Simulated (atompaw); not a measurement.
uranium PAW (atompaw): all-electron and pseudo phase curves

* Element: uranium (U)
* Generator: atompaw 4.2.0.5
* Type: PAW
* Functional: LDA (PW92)
* Relativity: scalar-relativistic
* Frozen core: [Rn]
* Valence charge: 6
* Reference configuration: 5f3 6d1 7s2 7p0
* Partial waves: 7s (bound): rc 3.00 bohr; 7s channel at 0.85 Ry: rc 3.00 bohr; 7p (bound, empty): rc 3.00 bohr; 7p channel at 4.4 Ry: rc 3.00 bohr; 6d (bound): rc 3.00 bohr; 6d channel at 0.35 Ry: rc 3.00 bohr; 5f (bound): rc 1.25 bohr; 5f channel at 0.65 Ry: rc 3.00 bohr
* Local potential: troulliermartins scheme with l = 4 at 0.5 Ry, radius 2.70 bohr
* Core correction: smooth core density matched at 1.90 bohr
* Augmentation charge: gaussian compensation charge, radius 2.85 bohr; PAW radius 3.00 bohr; waves and projectors: custom polynom2 7 10 vanderbiltortho

The phase is arctan(r·u′/u) with u = r·R(r), unwrapped; energies in Ry, scanned from -2 to 5 Ry. A pole is an energy at which the radial function vanishes at the test radius. The pseudo phase is shifted by a multiple of π to meet the all-electron one at the reference energy, and phase errors are pseudo minus all-electron; the curves can meet again beyond the range given. Levels narrower than the energy grid can be missing from the lists of poles.

Task: For each channel, where are the poles, and over which energies does the pseudopotential scatter like the atom?

Result:

```
channel  radius (bohr)  reference energy (Ry)  poles, all-electron      poles, pseudo  unbroken range about the reference energy with phases within 0.05 rad  phase error 1 Ry above the reference energy (rad)
      s           3.01                  -0.32                 2.51         2.26, 3.36                                                              below 2.4                                             -0.000
      p           3.01                  -0.09          -1.47, 4.31  -1.01, 4.30, 4.64                                                            -0.8 to 1.2                                             -0.010
      d           3.01                  -0.18                 0.89               0.89                                                              below 2.8                                             -0.000
      f           3.01                  -0.26          -0.13, 3.96        -0.14, 2.83                                                              below 1.3                                             -0.000
```

An occupied level of the Bessel-basis test differs from the generator's by 0.03 Ry, so cutoffs were not judged. Note: ghost state, extra bound levels that the all-electron valence spectrum of the same l lacks: s at -66.7 eV (other channels not judged).

Phases in the s channel:

```json
{"E (Ry)": "-2.00", "all-electron": "1.302", "pseudo": "1.296"}
{"E (Ry)": "-1.52", "all-electron": "1.240", "pseudo": "1.237"}
{"E (Ry)": "-1.04", "all-electron": "1.133", "pseudo": "1.132"}
{"E (Ry)": "-0.56", "all-electron": "0.894", "pseudo": "0.894"}
{"E (Ry)": "-0.08", "all-electron": "0.157", "pseudo": "0.157"}
{"E (Ry)": "0.40", "all-electron": "-0.899", "pseudo": "-0.900"}
{"E (Ry)": "0.88", "all-electron": "-1.276", "pseudo": "-1.276"}
{"E (Ry)": "1.36", "all-electron": "-1.423", "pseudo": "-1.424"}
{"E (Ry)": "1.84", "all-electron": "-1.502", "pseudo": "-1.507"}
{"E (Ry)": "2.32", "all-electron": "-1.554", "pseudo": "-1.583"}
{"E (Ry)": "2.80", "all-electron": "-1.595", "pseudo": "-4.493"}
{"E (Ry)": "3.28", "all-electron": "-1.631", "pseudo": "-4.704"}
{"E (Ry)": "3.76", "all-electron": "-1.668", "pseudo": "-4.745"}
{"E (Ry)": "4.24", "all-electron": "-1.711", "pseudo": "-4.775"}
{"E (Ry)": "4.72", "all-electron": "-1.770", "pseudo": "-4.805"}
```

The phases are scanned on a grid, which can step over a narrow ghost, so a range of agreement may be shorter than given.

Run time: the atompaw run behind this needed 30 s of wall time on one thread (processor not recorded).
